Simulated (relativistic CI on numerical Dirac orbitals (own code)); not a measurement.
**Line list: Electric-dipole lines, Lv¹⁵⁺**

Method of calculation: Dirac-Coulomb-Breit CI, KLI orbitals optimised for each configuration, model QED (radiative potential, 1s self-energy scaled to tabulated hydrogen-like ionisation energies up to Z = 110 and extrapolated), unscaled Slater integrals (own radial code, finite nucleus).

Configuration list (outside the closed core [Xe] 4f14 5d10): 5f¹⁴6s²6p⁶6d, 5f¹⁴6s²6p⁶7s, 5f¹⁴6s²6p⁶6f, 5f¹⁴6s²6p⁵6d², 5f¹⁴6s²6p⁶7p, 5f¹⁴6s²6p⁶5g, 5f¹⁴6s²6p⁶6g, 5f¹⁴6s²6p⁵6d6f, 5f¹⁴6s²6p⁶7d, 5f¹⁴6s6p⁶6d², 5f¹⁴6s²6p⁶8s, 5f¹³6s²6p⁶6d5g, 5f¹⁴6s²6p⁵6d7s, 5f¹³6s²6p⁶6d². Double excitations out of closed p, d and f shells are left out; levels of such configurations are missing from the list, as are those of other unlisted configurations, and high levels can miss mixing partners.

```csv
λ vac (nm),Lower,Upper,A (s⁻¹),E lower (cm⁻¹),E upper (cm⁻¹)
8.7430,5f¹⁴6s²6p⁶6d ²D3/2 [1],5f¹⁴6s²6p⁵6d² ²D°3/2 [143],1.18e+12,0,1143777
8.7684,5f¹⁴6s²6p⁶6d ²D5/2 [2],5f¹⁴6s²6p⁵6d² ²P°3/2 [189],7.60e+11,65382,1205837
8.8050,5f¹⁴6s²6p⁶6d ²D5/2 [2],5f¹⁴6s²6p⁵6d² ²F°7/2 [187],8.56e+11,65382,1201103
8.8138,5f¹⁴6s²6p⁶6d ²D5/2 [2],5f¹⁴6s²6p⁵6d² ²D°5/2 [185],9.67e+11,65382,1199967
9.4256,5f¹⁴6s²6p⁶6d ²D5/2 [2],5f¹³6s²6p⁶6d² ²F°7/2 [131],2.65e+11,65382,1126321
9.4769,5f¹⁴6s²6p⁶6d ²D3/2 [1],5f¹³6s²6p⁶6d² ²F°5/2 [89],2.70e+11,0,1055192
12.257,5f¹⁴6s²6p⁶6d ²D3/2 [1],5f¹⁴6s²6p⁵6d7s ²F°5/2 [45],2.70e+11,0,815877
12.372,5f¹⁴6s²6p⁶6d ²D5/2 [2],5f¹⁴6s²6p⁵6d7s ²F°7/2 [48],1.59e+11,65382,873629
14.890,5f¹⁴6s²6p⁶6d ²D3/2 [1],5f¹⁴6s²6p⁶6f ²F°5/2 [33],5.03e+11,0,671596
15.142,5f¹⁴6s²6p⁵6d² ⁴F°5/2 [7],5f¹⁴6s²6p⁵6d6f ⁴G7/2 [153],3.24e+11,497334,1157751
15.204,5f¹⁴6s²6p⁵6d² ²G°7/2 [8],5f¹⁴6s²6p⁵6d6f ²G9/2 [157],2.75e+11,504769,1162489
15.328,5f¹⁴6s²6p⁶7s ²S1/2 [3],5f¹⁴6s²6p⁵6d7s ²P°1/2 [55],5.47e+11,297048,949448
15.332,5f¹⁴6s²6p⁶7s ²S1/2 [3],5f¹⁴6s²6p⁵6d7s ²P°3/2 [54],5.43e+11,297048,949276
15.372,5f¹⁴6s²6p⁵6d² ⁴D°3/2 [5],5f¹⁴6s²6p⁵6d6f ⁴F5/2 [137],1.65e+11,485378,1135917
15.410,5f¹⁴6s²6p⁵6d² ⁴D°1/2 [6],5f¹⁴6s²6p⁵6d6f ⁴F3/2 [136],3.11e+11,486719,1135655
15.421,5f¹⁴6s²6p⁵6d² ²G°7/2 [8],5f¹⁴6s²6p⁵6d6f ²H9/2 [149],1.70e+11,504769,1153244
15.475,5f¹⁴6s²6p⁵6d² ⁴G°9/2 [12],5f¹⁴6s²6p⁵6d6f ⁴H11/2 [188],2.44e+11,555178,1201388
15.487,5f¹⁴6s²6p⁵6d² ⁴D°7/2 [11],5f¹⁴6s²6p⁵6d6f ⁴F9/2 [186],1.43e+11,554560,1200275
15.487,5f¹⁴6s²6p⁵6d² ²G°7/2 [16],5f¹⁴6s²6p⁵6d6f ²G9/2 [199],3.17e+11,570736,1216420
15.494,5f¹⁴6s²6p⁵6d² ⁴P°5/2 [14],5f¹⁴6s²6p⁵6d6f ²G7/2 [191],1.89e+11,562495,1207916
15.520,5f¹⁴6s²6p⁵6d² ²H°11/2 [15],5f¹⁴6s²6p⁵6d6f ⁴H13/2 [197],2.42e+11,568697,1213008
15.610,5f¹⁴6s²6p⁵6d² ⁴P°3/2 [9],5f¹⁴6s²6p⁵6d6f ²D5/2 [166],2.30e+11,527674,1168295
15.637,5f¹⁴6s²6p⁵6d² ²H°11/2 [15],5f¹⁴6s²6p⁵6d6f ⁴H13/2 [192],1.54e+11,568697,1208203
15.683,5f¹⁴6s²6p⁶6d ²D5/2 [2],5f¹⁴6s²6p⁵6d² ²P°3/2 [37],3.00e+11,65382,703011
15.710,5f¹⁴6s²6p⁵6d² ²F°7/2 [19],5f¹⁴6s²6p⁵6d6f ²G9/2 [200],1.97e+11,584669,1221215
15.968,5f¹⁴6s²6p⁶6d ²D5/2 [2],5f¹⁴6s²6p⁵6d² ²F°7/2 [36],2.93e+11,65382,691618
17.076,5f¹⁴6s²6p⁵6d² ⁴D°5/2 [10],5f¹⁴6s²6p⁵6d6f ⁴D7/2 [133],1.47e+11,542412,1128044
17.090,5f¹⁴6s²6p⁵6d² ⁴G°9/2 [12],5f¹⁴6s²6p⁵6d6f ²H11/2 [141],1.20e+11,555178,1140300
17.257,5f¹⁴6s²6p⁵6d² ⁴D°7/2 [11],5f¹⁴6s²6p⁶6g ²G9/2 [135],9.79e+10,554560,1134035
23.348,5f¹⁴6s²6p⁶7p ²P°1/2 [4],5f¹⁴6s²6p⁶7d ²D3/2 [49],9.45e+10,447273,875570
```

Terms are leading LS components. Brackets give the number of a level in order of energy, since labels repeat. The list gives strong lines, with weight on those to low levels, without lines whose two gauges differ by over a factor of 2.5, among the lowest 200 of 548 levels, so that lines to higher ones, which can be the strongest, are missing. Levels whose partners in the same complex of configurations lie outside the list can be far off, and so can their lines. Rates are taken at the computed energies, electric ones in the length gauge.

At this charge energies of transitions that change n are usually good to better than 1 %, and those within a shell (Δn = 0) to a few per cent. Levels and lines within the n = 5 or 6 shells can be off by up to 10 % or somewhat more, and those that change n by about 2 %, since core polarisation is missing.

LS names give the leading component of a level, which can be under half, so a name can repeat, a term be missing and a line seem to break the LS rules.

Cost: the calculation behind this took 2.9 s on one thread of Arm Neoverse N1. The host was shared with other jobs, which can slow a run.
